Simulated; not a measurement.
Results of a calculation; reference values are marked as such.
Q: The mean radii <r> (bohr) of the occupied orbitals of an atom or ion are listed with their occupations. Code: a radial shooting solver on a logarithmic mesh with Libxc functionals. Model: scalar-relativistic Kohn-Sham, exchange-only B88, spin-polarised, spherical densities, finite nucleus; Fermi nuclear charge, rms radius of each element as measured or else 0.836 A^(1/3) + 0.57 fm.

| orbital | occ. | <r> |
|---|---|---|
| 1s up | 1 | 0.01301 |
| 1s down | 1 | 0.01301 |
| 2s up | 1 | 0.05460 |
| 2s down | 1 | 0.05459 |
| 2p up | 3 | 0.05131 |
| 2p down | 3 | 0.05131 |
| 3s up | 1 | 0.1409 |
| 3s down | 1 | 0.1409 |
| 3p up | 3 | 0.1459 |
| 3p down | 3 | 0.1459 |
| 3d up | 5 | 0.1329 |
| 3d down | 5 | 0.1329 |
| 4s up | 1 | 0.3041 |
| 4s down | 1 | 0.3041 |
| 4p up | 3 | 0.3288 |
| 4p down | 3 | 0.3288 |
| 4d up | 5 | 0.3406 |
| 4d down | 5 | 0.3405 |
| 4f up | 7 | 0.3339 |
| 4f down | 7 | 0.3338 |
| 5s up | 1 | 0.6272 |
| 5s down | 1 | 0.6253 |
| 5p up | 3 | 0.7081 |
| 5p down | 3 | 0.7049 |
| 5d up | 5 | 0.8270 |
| 5d down | 5 | 0.8210 |
| 6s up | 1 | 1.368 |
| 6s down | 1 | 1.378 |
| 6p up | 3 | 1.673 |
| 6p down | 1 | 1.720 |
| 5f up | 7 | 1.255 |
| 7s up | 1 | 3.439 |
| 7s down | 1 | 3.572 |
| 7p up | 2 | 4.819 |

Name the element and its charge. Open shells, if any, are filled with parallel spins first.

A: Z = 95, americium, charge 0: Am in [Hg] 5f7 6p4 7s2 7p2. The 1s radius gives Z: for a bare nucleus <r> = (2 gamma + 1)/(2Z) with gamma = sqrt(1 - (Z/c)^2), 0.01285 bohr for Z = 95, and screening makes it slightly larger (0.01301 here). The occupations add up to 95, and the charge is Z minus that.

Cost: the calculation behind this took 0.38 s of wall time on one thread (processor not recorded).
